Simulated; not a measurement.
Consider the redistribution: `ClBB[SeH]` + `N[SiH2]CF` → `N[SiH2]CBCl` + `FB[SeH]`.

Calculated with an electronic-structure code (gas phase, PBE0-D4/def2-TZVP geometries, no zero-point term in ΔE). CCSD(T)/CBS adds triple-zeta CCSD(T) − MP2 to the extrapolated MP2 energy (def2 sets, frozen cores). DFT in def2-TZVPP. B3LYP here is the variant with VWN-RPA as its local correlation; programs differ in this. For Se outer-core shells are correlated without core-valence functions, which leaves a few kJ/mol of doubt a bond. Scalar relativity is left out up to krypton. One conformer a species, not always the lowest.

`ClBB[SeH]`:

```xyz
7

Cl    1.632   -1.752   -1.021
B     1.269   -0.213   -0.274
B    -0.241    0.050    0.377
Se   -1.656    0.737   -0.699
H     2.168    0.575   -0.249
H    -0.477   -0.172    1.526
H    -2.695    0.775    0.341
```

`N[SiH2]CF`:

Cartesian coordinates in Å:
```
N -0.900 1.328 -0.200
Si -0.630 -0.362 -0.066
C 1.237 -0.636 0.025
F 1.746 0.052 1.131
H -1.802 1.673 -0.484
H -0.482 1.939 0.485
H -1.237 -1.026 1.126
H -1.170 -1.020 -1.287
H 1.495 -1.694 0.137
H 1.743 -0.253 -0.867
```

`N[SiH2]CBCl`:

Z-matrix (Å, degrees):
```
Si
C 1 1.890
N 1 1.718 2 109.4
H 1 1.492 2 107.2 3 126.2
H 1 1.486 2 110.0 3 -116.7
B 2 1.530 1 109.4 3 -60.9
H 2 1.094 1 104.7 3 59.7
H 2 1.094 1 105.3 3 176.7
H 3 1.007 1 120.9 2 58.4
H 3 1.007 1 119.4 2 -157.3
Cl 6 1.756 2 121.1 1 -92.0
H 6 1.195 2 123.2 1 84.0
```

`FB[SeH]`:

Cartesian coordinates in Å:
```
F 1.425 0.640 -0.969
B 0.262 0.265 -0.469
Se 0.256 -0.610 1.256
H -0.741 0.471 -1.082
H -1.203 -0.767 1.265
```

```csv
level,ΔE (kcal/mol),difference from CCSD(T)/CBS
r2SCAN-D4,-66.1,-0.2
PBE0-D4,-64.7,1.2
B3LYP-D4,-64.1,1.8
ωB97X-V,-64.1,1.8
ωB97M-V,-66.4,-0.5
B2PLYP,-65.5,0.4
PBE,-62.5,3.4
r2SCAN,-66.0,-0.1
PBE0,-64.2,1.7
HF/def2-TZVPP,-64.7,1.2
SCS-MP2/def2-TZVPP,-67.3,-1.4
CCSD(T)/def2-TZVPP,-66.0,-0.1
MP2/def2-QZVPP,-69.7,-3.8
SCS-MP2/def2-QZVPP,-67.3,-1.4
MP2/CBS(def2),-69.6,-3.7
CCSD/CBS(def2),-65.6,0.3
CCSD(T)/CBS,-65.9,0
```

Largest T1 diagnostic among the species: 0.014.

From PBE to PBE0 (25 % exact exchange), in def2-TZVPP and without D4, ΔE moves by −1.7 kcal/mol. In def2-TZVPP, CCSD(T) changes the Hartree–Fock value by −1.2 kcal/mol (the triples alone add −0.2 kcal/mol) and MP2 changes it by −5.0 kcal/mol.

CCSD(T)/CBS has its own doubt, a few kJ/mol and more with outer-core shells, so smaller differences from it don't rank the levels.

Wall-clock times of runs on species here (5 to 12 atoms): PBE0-D4/def2-TZVPP single point (4 runs), 1.6 to 2.9 s each on 2 to 4 threads; B3LYP-D4/def2-TZVPP single point (4 runs), 2.1 to 4.8 s each on 2 to 4 threads; B97M-V/def2-TZVPP single point (3 runs), 5.5 to 12 s each on 2 threads; wB97M-V/def2-TZVPP single point (4 runs), 7 to 12 s each on 2 to 4 threads; PBE0-D4/def2-TZVP relaxation (4 runs), 13 to 37 s each on 2 to 4 threads; PBE0-D4/def2-TZVP vibrational analysis (3 runs), 41 s to 2.2 min each on 2 threads. They ran on Arm Neoverse V2 or Intel Xeon Platinum 8488C (where recorded). Some hosts were shared, so the times are rough. The program was a development build.
